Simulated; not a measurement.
Question: The table gives one normalised radial function P(r) = r R(r) of Md in [Rn] 5f13 6d2 (r in bohr). Calculated with a radial shooting solver on a logarithmic mesh with Libxc functionals: scalar-relativistic Kohn-Sham, LDA (Slater exchange, Perdew-Wang correlation), spin-polarised, spherical densities, finite nucleus; open shells are filled with parallel spins first (spin-orbit coupling, left out, can overturn this in heavy ions); Fermi nuclear charge, rms radius 5.89 fm (estimated from 0.836 A^(1/3) + 0.57 fm).

| r | P |
|---|---|
| 0.001858 | 0.1256 |
| 0.003027 | 0.1468 |
| 0.004971 | 0.1482 |
| 0.008162 | 0.1032 |
| 0.0133 | -0.0099 |
| 0.02184 | -0.1667 |
| 0.03586 | -0.2061 |
| 0.05888 | 0.0630 |
| 0.09592 | 0.3076 |
| 0.1575 | -0.1638 |
| 0.2587 | -0.2982 |
| 0.4214 | 0.5750 |
| 0.692 | -0.1944 |
| 1.136 | -1.0936 |
| 1.866 | -0.4859 |
| 3.04 | -0.0555 |
| 4.992 | -0.0010 |
| 8.197 | 0.0000 |
| 13.35 | 0.0000 |

Which n and l does it have? It may be an empty orbital.

Answer: n = 6, l = 0: the number of nodes gives n - l - 1 = 5, the rise at small r (about r^(l+1), flatter next to the nucleus through relativity) gives l, and the extent must fit the shell. The curve is that of 6s down; the table hardly tells the two spins apart. 6s down: eigenvalue -61.638 eV, 5 radial nodes at r = 0.0129, 0.0542, 0.140, 0.306, 0.649 bohr, <r> = 1.23 bohr, 90 % of the charge inside 1.75 bohr.

The calculation behind this needed 0.54 s of wall time on one thread (processor not recorded).
